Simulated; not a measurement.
All-electron atom: Co III in [Ar] 3d7.

Calculated with a radial shooting solver on a logarithmic mesh with Libxc functionals: scalar-relativistic Kohn-Sham, r2SCAN, spin-polarised, spherical densities, finite nucleus; open shells are filled with parallel spins first; meta-GGA in the generalised Kohn-Sham scheme; Fermi nuclear charge, rms radius 3.7875 fm.

Energy parts (hartree):
total: -1392.51329
kinetic: 1410.56118
electron-nucleus: -3318.74375
Hartree: 574.92495
exchange-correlation: -59.25568

Orbitals (lengths in bohr, moments of r in powers of bohr; r(90%) holds 90 % of the orbital's charge):
[
 {"orbital": "1s up", "occ.": "1", "eigenvalue (hartree)": "-280.6677", "<r^2>": "0.004249", "<r>": "0.05620", "r(90%)": "0.100"},
 {"orbital": "1s down", "occ.": "1", "eigenvalue (hartree)": "-280.6684", "<r^2>": "0.004249", "<r>": "0.05620", "r(90%)": "0.100"},
 {"orbital": "2s up", "occ.": "1", "eigenvalue (hartree)": "-34.10002", "<r^2>": "0.07688", "<r>": "0.2551", "r(90%)": "0.395"},
 {"orbital": "2s down", "occ.": "1", "eigenvalue (hartree)": "-34.02595", "<r^2>": "0.07664", "<r>": "0.2548", "r(90%)": "0.395"},
 {"orbital": "2p up", "occ.": "3", "eigenvalue (hartree)": "-29.24028", "<r^2>": "0.06220", "<r>": "0.2250", "r(90%)": "0.368"},
 {"orbital": "2p down", "occ.": "3", "eigenvalue (hartree)": "-29.18410", "<r^2>": "0.06196", "<r>": "0.2246", "r(90%)": "0.367"},
 {"orbital": "3s up", "occ.": "1", "eigenvalue (hartree)": "-4.65523", "<r^2>": "0.6896", "<r>": "0.7730", "r(90%)": "1.16"},
 {"orbital": "3s down", "occ.": "1", "eigenvalue (hartree)": "-4.49637", "<r^2>": "0.6952", "<r>": "0.7761", "r(90%)": "1.16"},
 {"orbital": "3p up", "occ.": "3", "eigenvalue (hartree)": "-3.25215", "<r^2>": "0.7819", "<r>": "0.8148", "r(90%)": "1.26"},
 {"orbital": "3p down", "occ.": "3", "eigenvalue (hartree)": "-3.09459", "<r^2>": "0.7925", "<r>": "0.8199", "r(90%)": "1.26"},
 {"orbital": "3d up", "occ.": "5", "eigenvalue (hartree)": "-1.05389", "<r^2>": "1.287", "<r>": "0.9988", "r(90%)": "1.71"},
 {"orbital": "3d down", "occ.": "2", "eigenvalue (hartree)": "-0.90706", "<r^2>": "1.433", "<r>": "1.046", "r(90%)": "1.82"}
]

The highest occupied level is 3d down at -24.682 eV. For comparison, the ionisation energy in NIST's Atomic Spectra Database is 33.5 eV (semi-empirical). In exact Kohn-Sham theory the highest level is minus the ionisation energy, but local and semilocal functionals leave it too shallow, through self-interaction and a potential that decays too fast; potentials with the right tail come closer. Summed over all electrons, <r^2> = 15.94 bohr^2, which gives a Langevin (diamagnetic) susceptibility term of -12.6 x 10^-6 cm^3/mol. The electron density at the nucleus is 1.735e+04 e/bohr^3 (large components only).

Cost: the run behind this took 0.2 s on one thread (processor not recorded).
